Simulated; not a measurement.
Input (PBE/def2-TZVP):

Input:
```yaml
crystal:
  periodic: [false, false, false]
  atoms:
    - {symbol: Sn, position_ang: [-0.00000000, -0.00000000, -0.99765710]}
    - {symbol: Br, position_ang: [0.00000000, 0.00000000, 1.42522443]}
basis:
  gaussian:
    orbitals: def2-TZVP
hamiltonian:
  xc: {name: PBE}
total_charge: 1
relax: {f_tol: 0.003, max_steps: 100}
```

Output:

```
Functional definition: PBE
integrals: 0.03 GiB planned
764 factors; their error is unknown
mean field: 0.23 GiB planned
mean field evaluation 1: about -75855.5644 eV, gradient 4.2e1 eV
mean field evaluation 2: about -75750.6922 eV, gradient 1.5e2 eV
mean field evaluation 4: about -75860.4667 eV, gradient 1.7e1 eV
mean field evaluation 8: about -75861.4320 eV, gradient 6.9e-2 eV
mean field evaluation 16: about -75861.4098 eV, gradient 3.3e-5 eV
mean field -75861.40984969 eV, -2787.8553912657 hartree, gradient 3.3e-5 eV, S^2 0.000000; 0 other end points of the search recorded, 0 dependent functions left out
the calculation of the forces begins
reference -75861.40988052 eV, -2787.8553923985 hartree; 28, 28 occupied and 70, 70 virtual orbitals, 764 factors
relax step   1: F+E_penalty+E_count = -75861.40984969 eV  Δ(F+E_penalty+E_count) = +0.000e0 eV  max|allowed force component| = 5.467e-2 eV/Å  Δτ_max = 0.0000 Å  (28 SCF iters, accepted)
these checks for a lower state are left out or cut short: starts, cluster_reference, orbital_swaps, neighbouring_geometries, increment
integrals: 0.03 GiB planned
764 factors; their error is unknown
mean field: 0.23 GiB planned
mean field -75861.40989622 eV, -2787.8553929757 hartree, gradient 1.7e-5 eV, S^2 0.000000; 0 other end points of the search recorded, 0 dependent functions left out
the calculation of the forces begins
reference -75861.40992711 eV, -2787.8553941107 hartree; 28, 28 occupied and 70, 70 virtual orbitals, 764 factors
relax step   2: F+E_penalty+E_count = -75861.40989622 eV  Δ(F+E_penalty+E_count) = -4.653e-5 eV  max|allowed force component| = 4.008e-2 eV/Å  Δτ_max = 0.0033 Å  (32 SCF iters, accepted)
these checks for a lower state are left out or cut short: starts, cluster_reference, orbital_swaps, neighbouring_geometries, increment
integrals: 0.03 GiB planned
764 factors; their error is unknown
mean field: 0.22 GiB planned
mean field evaluation 32: about -75861.4100 eV, gradient 1.7e-5 eV
mean field -75861.40995238 eV, -2787.8553950394 hartree, gradient 1.7e-5 eV, S^2 0.000000; 0 other end points of the search recorded, 0 dependent functions left out
the calculation of the forces begins
reference -75861.40998324 eV, -2787.8553961734 hartree; 28, 28 occupied and 70, 70 virtual orbitals, 764 factors
relax step   3: F+E_penalty+E_count = -75861.40995238 eV  Δ(F+E_penalty+E_count) = -5.616e-5 eV  max|allowed force component| = 2.454e-4 eV/Å  Δτ_max = 0.0014 Å  (31 SCF iters, accepted)
integrals: 0.03 GiB planned
764 factors; their error is unknown
mean field: 0.22 GiB planned
mean field -75861.40995238 eV, -2787.8553950394 hartree, gradient 1.7e-5 eV, S^2 0.000000; 1 other end points of the search recorded, 0 dependent functions left out
the calculation of the forces begins
reference -75861.40998324 eV, -2787.8553961734 hartree; 28, 28 occupied and 70, 70 virtual orbitals, 764 factors
Total energy: -75861.40998324 eV, -2787.8553961734 hartree
Atom 0 at     0.000000     0.000000    -0.999532 Å, force     0.000000     0.000000    -0.000245 eV/Å
Atom 1 at    -0.000000    -0.000000     1.427099 Å, force     0.000000    -0.000000     0.000245 eV/Å
Dipole moment:     0.000000    -0.000000    -0.782377 e Å
```
